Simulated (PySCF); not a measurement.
**Mayer bond orders and bond lengths**

Compound: C4H11As.
SMILES with atom numbers: `[CH3:1][CH2:2][CH2:3][AsH:4][CH3:5]` (hydrogens: H6, H7, H8 on C1; H9, H10 on C2; H11, H12 on C3; H13 on As4; H14, H15, H16 on C5)

Structure used (PBE0-D3(BJ)/def2-SVP), in Å, numbered top down from 1:
```xyz
16
C4H11As angstrom
C     -2.1907   -0.6716   -0.2725
C     -1.5347    0.6747   -0.0061
C     -0.0602    0.5855    0.3661
As     1.0915   -0.1251   -1.0833
C      2.7979    0.0133   -0.1117
H     -3.2648   -0.5597   -0.4839
H     -2.0885   -1.3444    0.5944
H     -1.7373   -1.1802   -1.1386
H     -2.0749    1.1887    0.8084
H     -1.6484    1.3211   -0.8940
H      0.0839   -0.0207    1.2754
H      0.3390    1.5901    0.5826
H      0.8734   -1.6035   -0.7632
H      2.7224   -0.3609    0.9189
H      3.5691   -0.5579   -0.6479
H      3.1071    1.0684   -0.0901
```

Bond orders from the PBE0/pcSseg-1 density (PySCF). One conformer (not necessarily the lowest) at the PBE0-D3(BJ)/def2-SVP geometry, without solvent, vibrations or thermal averaging. The calculation is non-relativistic, for arsenic too.

Task: How far do the computed orders between heavy atoms stray from the drawn ones?

Result: The largest departure is 0.047, at C1–C2 (drawn single, 1.047).

Task: Set the Mayer orders of the bonds between heavy atoms beside their lengths.

Result: 
```json
{"bond": "C1–C2", "drawn as": "single", "length (Å)": "1.521", "Mayer order": "1.047"}
{"bond": "C2–C3", "drawn as": "single", "length (Å)": "1.523", "Mayer order": "1.033"}
{"bond": "C3–As4", "drawn as": "single", "length (Å)": "1.983", "Mayer order": "0.985"}
{"bond": "As4–C5", "drawn as": "single", "length (Å)": "1.968", "Mayer order": "1.033"}
```

By pair of heavy elements: C–C: all 2 within 0.02 of one another (1.033 to 1.047). As–C: lowest C3–As4 (0.985, 1.983 Å), highest As4–C5 (1.033, 1.968 Å).

Task: And the bonds to hydrogen?

Result: C–H: 0.93 to 0.97 (10 bonds); As–H: 0.94 (1 bond).

Task: Sum the orders of all bonds at each heavy atom with more than one neighbour and set the sums beside the valence in the SMILES.

Result: C1 3.943 (drawn 4), C2 3.979 (drawn 4), C3 3.891 (drawn 4), As4 2.957 (drawn 3), C5 3.887 (drawn 4). Orders between atoms that aren't bonded are not in these sums.

Mayer orders depend on the basis set.

Run time: the PBE0/pcSseg-1 NMR shielding run behind this (16 atoms in its input) needed 13 s on one thread (processor not recorded).
